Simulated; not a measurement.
The numbers below are computed, except where a source is named.
Bk II, configuration [Rn] 5f8 7s1 7p1 (not the ground configuration).

Code: a radial shooting solver on a logarithmic mesh with Libxc functionals. Model: scalar-relativistic Kohn-Sham, PBE, spin-polarised, spherical densities, finite nucleus; open shells are filled with parallel spins first (spin-orbit coupling, left out, can overturn this in heavy ions); Fermi nuclear charge, rms radius 5.82 fm (estimated from 0.836 A^(1/3) + 0.57 fm).

Energy parts (hartree):
total: -32047.8246
kinetic: 38540.8099
electron-nucleus: -81862.8842
Hartree: 11793.7538
exchange-correlation: -519.5040

Orbitals (lengths in bohr, moments of r in powers of bohr):
orbital	occ.	eigenvalue (hartree)	<r^2>
1s up	1	-4853.557	0.0002247
1s down	1	-4853.556	0.0002247
2s up	1	-926.8551	0.003333
2s down	1	-926.8540	0.003332
2p up	3	-755.3674	0.003069
2p down	3	-755.3663	0.003069
3s up	1	-238.3572	0.02136
3s down	1	-238.3291	0.02136
3p up	3	-191.3278	0.02340
3p down	3	-191.2981	0.02340
3d up	5	-153.7046	0.01958
3d down	5	-153.6813	0.01958
4s up	1	-62.94597	0.09741
4s down	1	-62.92789	0.09743
4p up	3	-47.60906	0.1153
4p down	3	-47.59406	0.1153
4d up	5	-33.29314	0.1250
4d down	5	-33.27638	0.1250
4f up	7	-18.54667	0.1203
4f down	7	-18.51979	0.1202
5s up	1	-14.70124	0.4047
5s down	1	-14.61410	0.4029
5p up	3	-9.84780	0.5189
5p down	3	-9.73508	0.5161
5d up	5	-5.03829	0.7057
5d down	5	-4.90390	0.7025
5f up	7	-0.67348	1.641
5f down	1	-0.53915	1.740
6s up	1	-2.52199	1.920
6s down	1	-2.39627	1.953
6p up	3	-1.35216	2.986
6p down	3	-1.25684	3.068
7s up	1	-0.44579	12.59
7s down	0	-0.38435	12.42
7p up	1	-0.26025	22.08

The highest occupied level is 7p up at -7.082 eV. The configuration is held as typed, so some empty levels lie below it. Summed over all electrons, <r^2> = 85.12 bohr^2, which gives a Langevin (diamagnetic) susceptibility term of -67.4 x 10^-6 cm^3/mol. The density falls to 0.001 e/bohr^3 at r = 5.05 bohr. The spin density at the nucleus is 291.7 e/bohr^3 (1s 0.8, 2s -2.7, 3s -23.1, 4s 22.2, 5s -84.1, 6s 66.5, 7s 312.1). The electron density at the nucleus is 1.055e+07 e/bohr^3 (large components only).

Time and hardware: the calculation behind this took 0.5 s on one thread (processor not recorded).
